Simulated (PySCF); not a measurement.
Molfile (atoms numbered from 1):
```
C2H11GeNSi
     RDKit          3D

 16 15  0  0  0  0  0  0  0  0999 V2000
   -2.9599   -0.3190   -0.0755 C   0  0  0  0  0  0  0  0  0  0  0  0
   -1.4600   -0.0611    0.0399 C   0  0  0  0  0  0  0  0  0  0  0  0
   -0.4081   -1.3012   -0.9073 Si  0  0  0  0  0  4  0  0  0  0  0  0
    1.2721   -0.9074   -0.6948 N   0  0  0  0  0  0  0  0  0  0  0  0
    2.0178    0.7353   -0.3429 Ge  0  0  0  0  0  4  0  0  0  0  0  0
   -3.2974   -0.2858   -1.1237 H   0  0  0  0  0  0  0  0  0  0  0  0
   -3.5472    0.4277    0.4814 H   0  0  0  0  0  0  0  0  0  0  0  0
   -3.2317   -1.3102    0.3216 H   0  0  0  0  0  0  0  0  0  0  0  0
   -1.2201    0.9515   -0.3323 H   0  0  0  0  0  0  0  0  0  0  0  0
   -1.1398   -0.0774    1.0961 H   0  0  0  0  0  0  0  0  0  0  0  0
   -0.6569   -2.6931   -0.4077 H   0  0  0  0  0  0  0  0  0  0  0  0
   -0.8443   -1.2853   -2.3468 H   0  0  0  0  0  0  0  0  0  0  0  0
    1.9504   -1.6145   -0.9605 H   0  0  0  0  0  0  0  0  0  0  0  0
    1.4904    1.2739    1.0006 H   0  0  0  0  0  0  0  0  0  0  0  0
    1.6861    1.7631   -1.4474 H   0  0  0  0  0  0  0  0  0  0  0  0
    3.5401    0.5226   -0.2715 H   0  0  0  0  0  0  0  0  0  0  0  0
  1  2  1  0
  2  3  1  0
  3  4  1  0
  4  5  1  0
  1  6  1  0
  1  7  1  0
  1  8  1  0
  2  9  1  0
  2 10  1  0
  3 11  1  0
  3 12  1  0
  4 13  1  0
  5 14  1  0
  5 15  1  0
  5 16  1  0
M  END
```

Geometry: PBE0-D3(BJ)/def2-SVP; GIAO absolute shieldings from PySCF 2.14.0 with density-fitted response routines, gas phase, non-relativistic, averaged over equivalent atoms.

At PBE0/pcSseg-1 (171 basis functions, 24 s wall time on 1 thread of an Arm Neoverse V2, shared host):
```csv
atoms,σ (ppm)
C1,176.4
C2,178.6
Si3,372.5
N4,274.7
Ge5,1479.0
H11/H12,26.51
H14/H15/H16,26.59
H6/H7/H8,30.23
H9/H10,30.42
H13,32.12
```

**Question.** What do these become at KT3/pcSseg-2?

**Answer.** 
```tsv
atoms	σ at KT3/pcSseg-2	change
C1	171.7	-4.7
C2	172.1	-6.5
Si3	379.2	+6.7
N4	259.3	-15.4
Ge5	1483.4	+4.4
H11/H12	26.58	+0.07
H14/H15/H16	26.73	+0.14
H6/H7/H8	30.27	+0.04
H9/H10	30.31	-0.11
H13	31.91	-0.21
```

The largest change is at N4 (nitrogen bonded to Ge, Si, H). Cost: 368 basis functions, 90 s wall time on 1 thread of an Arm Neoverse V2, shared host.

Relativistic effects, spin–orbit coupling among them, are left out; they matter for Ge and for the light atoms bonded to it.
